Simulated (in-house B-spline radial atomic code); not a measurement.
Inner levels of thorium as electrons are removed. A shift is the extra binding of the orbital against the neutral atom ([Rn] 6d2 7s2). The density at the nucleus is averaged over the nuclear charge. Computed with a radial B-spline atomic code at the basis-set limit: Dirac-Hartree-Fock, average of the configuration, finite nuclei.

```tsv
ion	configuration	shift of 2p1/2 (eV)	shift of 3d3/2 (eV)	shift of 4p3/2 (eV)	radius of 2p1/2 (bohr)	radius of 3d3/2 (bohr)	radius of 4p3/2 (bohr)	Σ<r²> (bohr²)	change of density at nucleus (bohr⁻³)
Th40+	[Kr] 4d10 4f4	1618.84	1595.52	1423.06	0.047524	0.13796	0.34239	3.2337	-6109.95
Th41+	[Kr] 4d10 4f3	1702.53	1679.08	1490.27	0.047526	0.13785	0.34062	3.0847	-5550.23
Th42+	[Kr] 4d10 4f2	1787.7	1763.99	1558.27	0.047529	0.13773	0.33886	2.9408	-4971.9
Th43+	[Kr] 4d10 4f1	1874.33	1850.25	1627.06	0.047531	0.13761	0.3371	2.8017	-4374.91
Th44+	[Kr] 4d10	1962.42	1937.85	1696.63	0.047533	0.13748	0.33535	2.6673	-3759.3
Th45+	[Kr] 4d9	2056.3	2023.46	1762.52	0.047528	0.1375	0.33385	2.5208	-2925.74
Th46+	[Kr] 4d8	2151.35	2110.01	1828.97	0.047522	0.13734	0.33236	2.3775	-2075.5
Th47+	[Kr] 4d7	?	?	?	?	?	?	?	?
Th48+	[Kr] 4d6	?	?	?	?	?	?	?	?
Th49+	[Kr] 4d5	2443.52	2375.2	2031.63	0.047503	0.13685	0.32796	1.9664	576.18
Th50+	[Kr] 4d4	?	?	?	?	?	?	?	?
Th51+	[Kr] 4d3	2644.12	2556.57	2169.49	0.047489	0.1365	0.32508	1.707	2428.69
Th52+	[Kr] 4d2	2746.16	2648.62	2239.25	0.047482	0.13632	0.32365	1.5815	3380.21
Th53+	[Kr] 4d1	2849.37	2741.59	2309.56	0.047475	0.13613	0.32224	1.4586	4348.72
Th54+	[Ar] 3d10 4s2 4p6	2953.74	2835.47	2380.42	0.047468	0.13595	0.32084	1.3384	5334.05
Th55+	[Ar] 3d10 4s2 4p5	3059.6	2929.41	2453.28	0.04746	0.13576	0.31924	1.2202	5573.84
Th56+	[Ar] 3d10 4s2 4p4	3166.42	3024.06	2526.59	0.04745	0.13558	0.31783	1.104	5810.91
Th57+	[Ar] 3d10 4s2 4p3	3274.17	3119.43	2600.37	0.04744	0.13539	0.31645	0.98964	6044.86
Th58+	[Ar] 3d10 4s2 4p2	3382.88	3215.51	2674.62	0.04743	0.1352	0.31507	0.87717	6275.44
Th59+	[Ar] 3d10 4s2 4p1	3492.52	3312.29	2749.34	0.047419	0.13501	0.31371	0.76652	6502.88
```

(1) Fill in the row of Th47+.

(2) Fill in the row of Th48+.

(3) Fill in the row of Th50+.

Results:

(1) shift of 2p1/2 (eV): 2247.57; shift of 3d3/2 (eV): 2197.49; shift of 4p3/2 (eV): 1895.97; radius of 2p1/2 (bohr): 0.047516; radius of 3d3/2 (bohr): 0.13718; radius of 4p3/2 (bohr): 0.33088; Σ<r²> (bohr²): 2.2375; change of density at nucleus (bohr⁻³): -1208.54.

(2) shift of 2p1/2 (eV): 2344.96; shift of 3d3/2 (eV): 2285.88; shift of 4p3/2 (eV): 1963.52; radius of 2p1/2 (bohr): 0.047509; radius of 3d3/2 (bohr): 0.13701; radius of 4p3/2 (bohr): 0.32941; Σ<r²> (bohr²): 2.1004; change of density at nucleus (bohr⁻³): -324.44.

(3) shift of 2p1/2 (eV): 2543.23; shift of 3d3/2 (eV): 2465.42; shift of 4p3/2 (eV): 2100.28; radius of 2p1/2 (bohr): 0.047496; radius of 3d3/2 (bohr): 0.13667; radius of 4p3/2 (bohr): 0.32651; Σ<r²> (bohr²): 1.8353; change of density at nucleus (bohr⁻³): 1493.95.

Run times: 21 timed runs behind this took 0.54 to 2 s of wall time each (median 0.73 s), on one thread (processor not recorded).
